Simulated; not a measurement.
Trial structure: [Ge3H7]+ (intended: bonds 2 Ge–Ge, 7 Ge–H), every atom displaced at random, sigma 0.40 A.

```xyz
10

Ge     1.9371     0.5111     0.1477
Ge     0.6264    -0.4433    -0.0218
Ge    -2.8949     0.4065     0.1151
H      3.4489    -1.2484     0.1865
H      2.6344     0.8394     1.3032
H      3.1007     1.8668    -0.8906
H      0.0529    -1.5137    -1.5975
H     -3.0178    -1.9444     0.0869
H     -3.8987     0.5744    -0.6443
H     -1.9890     0.9516     1.3148
```
Charge +1, spin multiplicity 1.

Calculation: B3LYP (VWN5)/def2-TZVP, restricted.

After 27 energy evaluations the energy has fallen by 440.5 kcal/mol and the intended bonds are there. Against the start: Newly counted as bonds: Ge1–H4 (2.32 → 1.53 Å), Ge1–H6 (2.07 → 1.53 Å), Ge2–Ge3 (3.62 → 2.49 Å), Ge2–H7 (1.99 → 1.55 Å), Ge3–H8 (2.35 → 1.53 Å). The end point (C2): minimum.

Final geometry:
Bond lengths (Å): Ge1–Ge2 2.489, Ge1–H4 1.531, Ge1–H5 1.526, Ge1–H6 1.532, Ge2–Ge3 2.489, Ge2–H7 1.550, Ge3–H8 1.532, Ge3–H9 1.531, Ge3–H10 1.526; angles (°): Ge2–Ge1–H4 103.1, Ge2–Ge1–H5 107.1, Ge2–Ge1–H6 102.8, H4–Ge1–H5 114.6, H4–Ge1–H6 113.1, H5–Ge1–H6 114.5, Ge1–Ge2–Ge3 134.1, Ge1–Ge2–H7 112.9, Ge3–Ge2–H7 113.0, Ge2–Ge3–H8 102.7, Ge2–Ge3–H9 103.3, Ge2–Ge3–H10 107.1, H8–Ge3–H9 113.1, H8–Ge3–H10 114.4, H9–Ge3–H10 114.6.

Bonds are judged by distance (1.2 times the sum of covalent radii, 1.32 for bridging hydrogen, 1.5 where pieces are held stiffly; atoms across a flat four-ring of two O, N, S or halogen bridges, and doubly bridged s-block atoms, are not joined).
